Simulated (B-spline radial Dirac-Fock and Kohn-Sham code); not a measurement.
2p1/2 emission of Hs⁵⁺

System: the Hs⁵⁺ ion in the configuration [Rn] 5f14 6d3 (predicted ground configuration).

The run's input, task.json:

```json
{"items": [{
  "Z": 108,
  "q": 5,
  "cfg": [[1, 0, 2], [2, 0, 2], [2, 1, 6], [3, 0, 2], [3, 1, 6], [3, 2, 10], [4, 0, 2], [4, 1, 6], [4, 2, 10], [4, 3, 14], [5, 0, 2], [5, 1, 6], [5, 2, 10], [5, 3, 14], [6, 0, 2], [6, 1, 6], [6, 2, 3]],
  "A": 269,
  "rrms": 5.9666,
  "do": ["binding", "quiet", "decay"],
  "holes": ["K", "L1", "L2", "L3", "M1", "M2", "M3", "M4", "M5", "N1", "N2", "N3", "N4", "N5", "N6", "N7"]
}]}
```

Launch: `python xray_run.py task.json out`

Level of theory: a relativistic independent-particle model: LDA orbitals of the hole state, radiative multipoles to third order, Auger rates from the Coulomb interaction with a continuum orbital, Dirac-Fock energies; an atomic code on a B-spline grid.

| line | multipole | energy (eV) | width (meV) | share (%) |
| --- | --- | --- | --- | --- |
| L2-L3 | M1 | 8717.5 | 3.54 | 0.0375 |
| Lη (L2-M1) | E1 | 24411.5 | 208 | 2.21 |
| L2-M3 | E2 | 27007.5 | 14.0 | 0.149 |
| Lβ1 (L2-M4) | E1 | 27753.5 | 6870 | 72.9 |
| L2-M5 | M2 | 28126.1 | 2.10 | 0.0223 |
| Lγ5 (L2-N1) | E1 | 31074.7 | 60.3 | 0.640 |
| L2-N3 | E2 | 31904.0 | 4.77 | 0.0506 |
| Lγ1 (L2-N4) | E1 | 32266.1 | 1770 | 18.8 |
| L2-N6 | E2 | 32843.1 | 15.8 | 0.168 |
| L2-O1 | E1 | 33045.2 | 17.8 | 0.189 |
| Lγ6 (L2-O4) | E1 | 33461.5 | 431 | 4.57 |
| L2-P1 | E1 | 33599.3 | 4.14 | 0.0439 |
| L2-O6 | E2 | 33662.9 | 3.25 | 0.0345 |
| L2-P4 | E1 | 33711.0 | 17.9 | 0.189 |

The listed lines hold 100.0 % of the radiative rate. The radiative width is 9.43 eV in the length form and 9.70 eV in the velocity form; the two differ because the transition energies are not eigenvalue differences of the potential that gave the orbitals.

Values without a named source are computed, but for edge energies of neutral atoms, which are taken from tables.
